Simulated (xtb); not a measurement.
The xtb input:
```
$ xtb mol.xyz --gfn 2 --chrg -1 --alpb dmf --json

# file mol.xyz
3

N     -0.00186075     0.10526655     0.10524874
H      0.81703017    -0.33632412    -0.38615523
H     -0.80400491    -0.40054172    -0.35058595
```

Task: Predict the partial charges in atom order from GFN2-xTB with ALPB(dmf) run with xtb 6.7.1.

Result: N1 -0.77, H2 -0.11, H3 -0.11

Task: What total energy does GFN2-xTB with ALPB(dmf) give?

Result: -4.1130 Eh

Task: Predict the HOMO-LUMO gap from GFN2-xTB with ALPB(dmf).

Result: 9.82 eV
